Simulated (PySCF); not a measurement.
Finite-field polarisability of Ne⁺ (neon, charge +1)

[He] 2s2 2p5, 2P determinant. Computed with PySCF 2.14 in x2c-TZVPPall with one added diffuse shell each of s, p, d type (6s4p3d1f, 40 functions), with scalar relativity by spin-free X2C-1e. Frozen: 1s2. Energy changes in a uniform field (μhartree):

| axis | F (au) | HF | MP2 | CCSD | CCSD(T) |
| --- | --- | --- | --- | --- | --- |
| x | 0.012 | -93.613 | -97.398 | -97.065 | -97.384 |
| x | 0.024 | -374.477 | -389.626 | -388.294 | -389.571 |
| y | 0.013 | -102.279 | -107.956 | -107.671 | -108.182 |
| y | 0.026 | -409.209 | -431.939 | -430.798 | -432.846 |

By symmetry the remaining axis equals y.

(1) Derive α along x at CCSD(T) from the two fields.

(2) And the mean polarisability at each level?

Results:

(1) With ΔE = −αF²/2 − γF⁴/24, α = −(16 ΔE(F) − ΔE(2F))/(6F²) = 1.353 bohr³.

(2) The components xx, yy, zz at CCSD(T) are 1.353, 1.280, 1.280, the third axis being equal by symmetry to one of the two computed. Means: HF 1.240, MP2 1.303, CCSD 1.299, CCSD(T) 1.304 bohr³.
